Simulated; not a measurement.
ClH7OSi3, SMILES `[SiH3]O[SiH]([SiH3])Cl`. Charge 0, multiplicity 1.

```xyz
12

Si   -1.596    1.634    0.140
O    -0.853    0.467   -0.747
Si   -0.128   -0.988   -0.684
Si    2.010   -0.837    0.257
Cl   -1.235   -2.256    0.511
H    -1.779    2.813   -0.738
H    -0.748    2.000    1.304
H    -2.912    1.147    0.621
H    -0.151   -1.562   -2.049
H     2.629   -2.188    0.303
H     2.867    0.067   -0.555
H     1.898   -0.296    1.637
```

Problem. What are the harmonic wavenumbers in cm⁻¹ at PBE0-D4/def2-TZVP (finite differences of forces, unscaled)? (Estimate.)

Solution. Computed: 25, 45, 67, 94, 113, 184, 269, 396, 495, 521, 542, 624, 724, 732, 775, 818, 882, 932, 935, 954, 955, 978, 1117, 2216, 2224, 2230, 2233, 2239, 2243, 2250.

Problem. Is this a minimum?

Solution. Yes, all 30 modes are real.

Problem. Give the ideal-gas thermochemistry at 298.15 K and 1 bar (rigid rotor, harmonic oscillator; point group C1, symmetry number 1).

Solution. Zero-point energy 172.3 kJ/mol; H(298) − E = 200.1 kJ/mol; entropy 423.6 J/(mol·K), of which translation 170.7, rotation 122.5, vibration 130.4; G(298) − E = 73.8 kJ/mol. Modes under 100 cm⁻¹ are hindered rotations or soft bends, so the harmonic entropy is rough.

Problem. And at 400, 500, 600, 800 and 1000 K?

Solution. 
| T (K) | H − E (kJ/mol) | S (J/mol/K) | G − E (kJ/mol) |
| --- | --- | --- | --- |
| 400 | 215.6 | 468.3 | 28.3 |
| 500 | 233.1 | 507.2 | -20.5 |
| 600 | 252.2 | 542.0 | -73.0 |
| 800 | 294.4 | 602.5 | -187.6 |
| 1000 | 340.3 | 653.7 | -313.4 |

Problem. Rotational constants (cm⁻¹)?

Solution. 0.06673, 0.04379, 0.03034.

Wall-clock times of runs on this molecule (12 atoms): PBE0-D4/def2-TZVP relaxation, 2.1 min; PBE0-D4/def2-TZVP vibrational analysis, 3.6 min. They ran on 4 threads of AMD EPYC 7B13. The hosts were shared, and the program was a development build.
